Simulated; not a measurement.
Reactions of C$_{7}$H$_{9}$N, SMILES `Cc1cccc(N)c1`.

Gas-phase electronic energies from the program, PBE0-D4/def2-TZVP geometries. CCSD(T)/CBS is the MP2 limit (def2-TZVPP, def2-QZVPP) plus CCSD(T) − MP2 in def2-TZVPP, frozen cores. This one scheme is used for every species, atoms too. For atomizations the MP2-based limit and the directly extrapolated one differ by several kJ/mol either way, and by 10 to 25 for some Ge, Se and Sn compounds, so smaller differences from it don't rank the levels. DFT in def2-TZVPP. B3LYP here is the variant with VWN-RPA as its local correlation; programs differ in this. No spin–orbit coupling; open shells (•) take unrestricted orbitals. Spin–orbit coupling would lower the free atoms: a little for C. Each species was taken in one conformer, which may not be the lowest.

| reaction | MP2/CBS(def2) (kcal/mol) | B3LYP-D4 (kcal/mol) | ωB97X-V (kcal/mol) | CCSD(T)/CBS(def2) (kcal/mol) |
| --- | --- | --- | --- | --- |
| `Cc1cccc(N)c1` + H₂O → `Nc1cccc(O)c1` + CH₄ | 7.7 | 2.6 | 2.6 | 6.0 |
| `Cc1cccc(N)c1` → `NCc1ccccc1` | 7.2 | 8.4 | 7.8 | 6.7 |
| `Cc1cccc(N)c1` → 7 C• + 9 H• + N• | 1877.5 | 1845.5 | 1839.9 | 1832.7 |
| `Cc1cccc(N)c1` → `Cc1cccnc1C` | 3.9 | 3.7 | 2.5 | 3.3 |
| `Cc1cccc(N)c1` → `N#CC1=CCCCC1` | 19.6 | 21.7 | 16.0 | 15.6 |
| `Cc1cccc(N)c1` → `Cc1ccccc1N` | -1.1 | -0.3 | -0.3 | -0.6 |
| `Cc1cccc(N)c1` + H₂O → `Cc1cccc(O)c1` + NH₃ | 5.1 | 3.1 | 2.5 | 3.9 |
| `Cc1cccc(N)c1` → `Cc1cccc(C)n1` | 3.3 | 2.4 | 1.1 | 2.2 |
| `Cc1cccc(N)c1` → `Cc1ccc(N)cc1` | 0.3 | 0.7 | 0.8 | 0.6 |
| `Cc1cccc(N)c1` → `CNc1ccccc1` | 9.6 | 8.3 | 8.6 | 9.1 |

Largest T1 diagnostic: 0.012, for `Nc1cccc(O)c1`.

Wall-clock times of runs on species here (3 to 17 atoms): PBE0-D4/def2-TZVPP single point (13 runs), 0.2 to 8 s each on 2 threads, plus one NVIDIA H100 GPU for 10 of the runs; PBE0-D4/def2-TZVP relaxation (13 runs), 0.8 to 33 s each on 2 threads, plus one NVIDIA H100 GPU for 10 of the runs. The processor was AMD EPYC 7R13 (where recorded). Some hosts and some GPUs were shared with other jobs. The program was a development build.
